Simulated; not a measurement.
Trial structure: Cu2F2, start arrangement: both ligands on one centre, atom Cu1.

```xyz
4

Cu     0.0000     0.0000    -0.1875
Cu     0.0000     0.0000     2.4525
F      1.6368     0.0000    -1.1325
F     -1.6368     0.0000    -1.1325
```
Charge 0, spin multiplicity 1.

Level of theory: B3LYP (VWN5)-D3(BJ)/def2-TZVP, restricted as run.

After 9 energy evaluations the energy has fallen by 45.1 kcal/mol and the network of the start is kept, and the end is planar, 3 bonds (1 Cu with 1 neighbour, 1 Cu with 3 neighbours, 2 F with 1 neighbour). The end point (C2v): first-order saddle, 120i cm⁻¹. The lowest imaginary mode moves mainly F4, F3, Cu2. The symmetry of the start probably held the run here.
Pushed off the saddle, the structure relaxes by a further 8.18 kcal/mol and now the atoms rearrange to a network that is planar, 4 bonds (1 Cu with 2 neighbours, 1 Cu with 3 neighbours, 1 F with 1 neighbour, 1 F with 2 neighbours). Newly counted as bonds: Cu2–F3 (2.63 → 1.93 Å). The end point (Cs): minimum.

Final geometry:
```xyz
4

Cu    -0.2595     0.0000    -0.6171
Cu     0.6176     0.0000     1.6731
F      1.5131     0.0000    -0.0387
F     -1.9665     0.0000    -1.0174
```

Another start of this set ends 1.36 kcal/mol lower at this level (planar, 4 bonds (2 Cu with 2 neighbours, 2 F with 2 neighbours); D2h). Bonds are judged by distance (1.2 times the sum of covalent radii, 1.32 for bridging hydrogen, 1.5 where pieces are held stiffly; atoms across a flat four-ring of two O, N, S or halogen bridges, and doubly bridged s-block atoms, are not joined).
